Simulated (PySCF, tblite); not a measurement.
Isomers of C4H12FNSi3. Level: GFN2-xTB in tblite, geometry and Hessian alike; calculated harmonic values, unscaled, isolated species. This tight-binding method is rough: wavenumbers can miss measured ones by several per cent, in bad cases by 10 to 20. Modes of hydrogen on silicon can be 10 to 20 % off. One conformer each.

Electronic energies: PBE0/pcSseg-1 single points on the GFN2-xTB geometries (PySCF, gas phase).

| SMILES | electronic energy, lowest = 0 (kJ/mol) |
| --- | --- |
| CN(C[SiH3])[Si@H](F)C#C[SiH3] | 118.9 |
| FC1CC2(C1)[SiH2]N([SiH3])[SiH2]2 | 80.9 |
| F[C@@H]1C=CC[Si@@H]1N([SiH3])[SiH3] | 56.2 |
| C#C[Si@@H](F)N[SiH2][SiH2]CC | 0.0 |
| C[C@@H](C#N)C[SiH2][SiH2][SiH2]F | 45.4 |

**Question.** How do GFN2-xTB zero-point energies change the relative energies?

**Answer.** 
```
                             SMILES  ZPE (kJ/mol)  of it from modes above 1550 cm⁻¹  electronic (kJ/mol)  with ZPE, lowest = 0 (kJ/mol)  lowest mode (cm⁻¹)  rings
       C#C[Si@@H](F)N[SiH2][SiH2]CC         376.5                             209.1                  0.0                            0.0                  5i      0
   C[C@@H](C#N)C[SiH2][SiH2][SiH2]F         375.1                             201.0                 45.4                           44.0                   7      0
F[C@@H]1C=CC[Si@@H]1N([SiH3])[SiH3]         371.3                             194.0                 56.2                           50.9                 17i      1
   FC1CC2(C1)[SiH2]N([SiH3])[SiH2]2         375.6                             183.3                 80.9                           79.9                  15      2
      CN(C[SiH3])[Si@H](F)C#C[SiH3]         365.8                             196.1                118.9                          108.2                   8      0
```

The zero-point energies span 10.7 kJ/mol, from `CN(C[SiH3])[Si@H](F)C#C[SiH3]` to `C#C[Si@@H](F)N[SiH2][SiH2]CC`. Slightly imaginary modes are left out of the zero-point energy: `C#C[Si@@H](F)N[SiH2][SiH2]CC` 4.7i cm⁻¹ and `F[C@@H]1C=CC[Si@@H]1N([SiH3])[SiH3]` 16.9i cm⁻¹. The order is unchanged.

**Question.** And how do the electronic energies of GFN2-xTB itself compare?

**Answer.** `C#C[Si@@H](F)N[SiH2][SiH2]CC` 64.7; `C[C@@H](C#N)C[SiH2][SiH2][SiH2]F` 98.9; `F[C@@H]1C=CC[Si@@H]1N([SiH3])[SiH3]` 8.4; `FC1CC2(C1)[SiH2]N([SiH3])[SiH2]2` 0.0; `CN(C[SiH3])[Si@H](F)C#C[SiH3]` 69.9 kJ/mol, lowest = 0. Against the energies above, taken from the same isomer `C#C[Si@@H](F)N[SiH2][SiH2]CC`, the largest difference is 145.6 kJ/mol.

Wall time of the runs with 21 atoms in the input: PBE0/pcSseg-1 NMR shielding in PySCF (5 runs), 61 s to 4.4 min each. They ran on one thread of various Arm Neoverse and Intel Xeon processors. The times give a sense of scale. The hosts were shared with other jobs.
